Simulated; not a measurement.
All-electron atom: the uranium ion U0.375+ in [Rn] 5f3 6d1 7s(up 1, down 0.625) (fractional occupations, a model configuration). All-electron calculation, scalar-relativistic Kohn-Sham, LDA (Slater exchange, Perdew-Wang correlation), spin-polarised, spherical densities, finite nucleus; open shells are filled with parallel spins first (spin-orbit coupling, left out, can overturn this in heavy ions); Fermi nuclear charge, rms radius 5.8571 fm. Program: a radial shooting solver on a logarithmic mesh with Libxc functionals.

Normalised radial functions P(r) = r R(r), r in bohr:

r	6s down	7s down	6d up
0.001427	0.0822	0.0271	0.0000
0.002306	0.1056	0.0347	0.0001
0.003727	0.1255	0.0413	0.0002
0.006023	0.1286	0.0423	0.0008
0.009733	0.0922	0.0303	0.0026
0.01573	-0.0055	-0.0018	0.0085
0.02542	-0.1427	-0.0470	0.0252
0.04108	-0.1866	-0.0613	0.0625
0.06639	0.0323	0.0107	0.1141
0.1064	0.2753	0.0905	0.1100
0.172	-0.0684	-0.0232	-0.0448
0.278	-0.3486	-0.1131	-0.1763
0.4492	0.4086	0.1370	0.0608
0.726	0.1791	0.0371	0.2754
1.173	-0.9265	-0.2808	-0.1023
1.896	-0.6836	0.0994	-0.5631
3.064	-0.1238	0.5570	-0.5640
4.952	-0.0047	0.4294	-0.2829
8.003	0.0000	0.1084	-0.0617
12.93	0.0000	0.0064	-0.0039

6s down: eigenvalue -49.096 eV, 5 radial nodes at r = 0.0154, 0.0633, 0.163, 0.358, 0.779 bohr, <r> = 1.47 bohr, 90 % of the charge inside 2.09 bohr. 7s down: eigenvalue -5.767 eV, 6 radial nodes at r = 0.0154, 0.0633, 0.162, 0.356, 0.758, 1.75 bohr, <r> = 4.00 bohr, 90 % of the charge inside 5.84 bohr. 6d up: eigenvalue -4.873 eV, 3 radial nodes at r = 0.155, 0.415, 1.07 bohr, <r> = 3.07 bohr, 90 % of the charge inside 4.76 bohr.

The calculation behind this took 0.33 s on one thread (processor not recorded).
